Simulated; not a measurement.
The erbium ion Er4+, configuration [Kr] 4d10 4f10 5s1.5 5p6 6s0.5 (fractional occupations, a model configuration). All-electron calculation, Dirac Kohn-Sham, LDA (Slater exchange, Perdew-Wang correlation), spin-unpolarised, spherical densities, point nucleus; open shells are shared between the two j in proportion to 2j + 1. Program: a radial shooting solver on a logarithmic mesh with Libxc functionals.

Unscreened Slater integrals over Kohn-Sham orbitals (eV). Large and small components are both included. Empty in this configuration: 5d3/2.

integral           value
F0(6s1/2,6s1/2)   9.1393
F0(6s1/2,4f7/2)   11.887
G3(6s1/2,4f7/2)  0.54682
F0(6s1/2,4f5/2)   11.899
G3(6s1/2,4f5/2)  0.53873
F0(6s1/2,5p3/2)   11.018
G1(6s1/2,5p3/2)   1.1265
F0(6s1/2,5d3/2)   10.452
G2(6s1/2,5d3/2)   2.6215
F0(4f7/2,4f7/2)   34.637
F2(4f7/2,4f7/2)   16.525
F4(4f7/2,4f7/2)   10.378
F6(4f7/2,4f7/2)   7.4686
F0(4f7/2,4f5/2)   34.856
F2(4f7/2,4f5/2)   16.633
F4(4f7/2,4f5/2)   10.447
G2(4f7/2,4f5/2)   16.586
G4(4f7/2,4f5/2)   10.419
G6(4f7/2,4f5/2)   7.4988
F0(4f7/2,5p3/2)   21.202
F2(4f7/2,5p3/2)   7.1020
G2(4f7/2,5p3/2)   3.3847
G4(4f7/2,5p3/2)   2.6888
F0(4f7/2,5d3/2)   17.023
F2(4f7/2,5d3/2)   4.5245
G3(4f7/2,5d3/2)   1.7037
G5(4f7/2,5d3/2)   1.3157
F0(4f5/2,4f5/2)   35.077
F2(4f5/2,4f5/2)   16.745
F4(4f5/2,4f5/2)   10.519
F0(4f5/2,5p3/2)   21.250
F2(4f5/2,5p3/2)   7.0432
G2(4f5/2,5p3/2)   3.3023
G4(4f5/2,5p3/2)   2.6332
F0(4f5/2,5d3/2)   17.049
F2(4f5/2,5d3/2)   4.4735
G1(4f5/2,5d3/2)   1.9551
G3(4f5/2,5d3/2)   1.6625
F0(5p3/2,5p3/2)   17.544
F2(5p3/2,5p3/2)   9.5064
F0(5p3/2,5d3/2)   15.078
F2(5p3/2,5d3/2)   7.6659
G1(5p3/2,5d3/2)   9.3251
G3(5p3/2,5d3/2)   5.8025
F0(5d3/2,5d3/2)   13.510
F2(5d3/2,5d3/2)   7.1888

Timing: the calculation behind this took 0.25 s (wall time) on one thread (processor not recorded).
